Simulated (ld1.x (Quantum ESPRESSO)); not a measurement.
Results of a calculation; reference values are marked as such.
# Hardness and transferability of assorted potentials

Generated with ld1.x 7.5 (TM, RRKJ, ultrasoft, PAW), atompaw 4.2 or ONCVPSP 4.0.1. The cutoff is in Ry: for ld1.x and atompaw files where the sum of valence levels is converged to 10 mRy in a Bessel basis, for ONCV files where the hardest occupied wave has 1 mHa per electron of residual kinetic energy. The error is the largest all-electron minus pseudo excitation energy over each file’s own test configurations (ionisations up to +4, promotions, holes and added fractions of an electron), all of which were solved. The labels leave out finer settings (local radius, basis sizes, second energies), which also bear on the numbers. Spin-polarised tests are not counted. The rows are a selection from randomly drawn settings: files with unsolved tests, undetermined cutoffs or missed reference levels are left out.

A true bound ghost makes a file unfit for plane-wave use even where its test errors are small: the radial tests pick states by their node count and pass the ghost by.

```csv
element,potential,cutoff (Ry),largest error (meV),bound ghosts
C,"TM, PBE, scalar-relativistic, rc 1.38/2.20 (sp), local smoothed, core correction no, reference 2s2 2p2",30,+800,none
Mn,"PAW, PBEsol, scalar-relativistic, rc 1.40/1.40/1.30 (spd), local smoothed, core correction yes, reference 3s2 3p6 3d5 4s2 4p0",70,-22,none
```

Question: Fill in the row for Br: TM, LDA (PZ), scalar-relativistic, rc 1.55/1.75/1.10 (spd), local d, core correction no, reference 3d10 4s1.5 4p5.5.

Answer: cutoff 260 Ry, largest error -561 meV, bound ghosts: s, p.

Question: Fill in the row for Sc: TM, LDA (PZ), scalar-relativistic, rc 2.55/1.70/1.75 (spd), local p, core correction yes, reference 3p6 3d1 4s0.5 4p0.

Answer: cutoff 55 Ry, largest error -40 meV, bound ghosts: s.

Question: Fill in the row for Po: TM semilocal, PBE, scalar-relativistic, rc 1.35/2.26/1.40 (spd), local s, core correction yes, reference 5d10 6s2 6p4.

Answer: cutoff 120 Ry, largest error -122 meV, bound ghosts: none.

Cost: 5 timed runs behind this took 0.81 to 2 s of wall time each (median 1.7 s), on one thread (processor not recorded).
